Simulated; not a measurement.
The numbers below are computed, except where a source is named.
All-electron atom: the polonium ion Po+ in [Xe] 4f14 5d9.75 6s2 6p3 7p0.25 (fractional occupations, a model configuration). Code: a radial shooting solver on a logarithmic mesh with Libxc functionals. Model: scalar-relativistic Kohn-Sham, r2SCAN, spin-polarised, spherical densities, finite nucleus; open shells are filled with parallel spins first (spin-orbit coupling, left out, can overturn this in heavy ions); meta-GGA in the generalised Kohn-Sham scheme; Fermi nuclear charge, rms radius 5.5628 fm.

Radial electron density D(r) = 4 pi r^2 rho(r):

```
   r/bohr * D(r) (the largest magnitude, 160, reaches the edge; | marks zero)
 0.003756 |                       *
 0.004444 |                           *
 0.005257 |                               *
 0.006218 |                                  *
 0.007356 |                                     *
 0.008701 |                                       *
  0.01029 |                                        *
  0.01218 |                                       *
   0.0144 |                                     *
  0.01704 |                                    *
  0.02016 |                                   *
  0.02384 |                                    *
   0.0282 |                                        *
   0.0331 |                                             *
  0.03915 |                                                   *
  0.04632 |                                                      *
  0.05479 |                                                     *
  0.06481 |                                                *
  0.07667 |                                           *
  0.09069 |                                          *
   0.1073 |                                              *
   0.1269 |                                                   *
   0.1501 |                                                 *
   0.1776 |                                         *
   0.2101 |                               *
   0.2485 |                             *
    0.294 |                                *
   0.3477 |                                  *
   0.4114 |                              *
   0.4827 |                     *
   0.5711 |             *
   0.6755 |          *
   0.7991 |         *
   0.9453 |       *
    1.118 |     *
    1.323 |   *
    1.565 |  *
    1.851 | *
     2.19 |*
     2.59 |*
    3.064 *
    3.625 *
    4.288 *
    5.072 *
        6 *
    7.041 *
    8.329 *
    9.853 *
    11.65 *
    13.79 *
    16.31 *
```

D(r) has 4 maxima, at r = 0.0101, 0.0478, 0.133, 0.340 bohr, and minima at 0.0198, 0.0851, 0.241 bohr, inside which lie 1.86, 10.92, 30.02 electrons.

Cost: the run behind this took 0.34 s of wall time on one thread (processor not recorded).
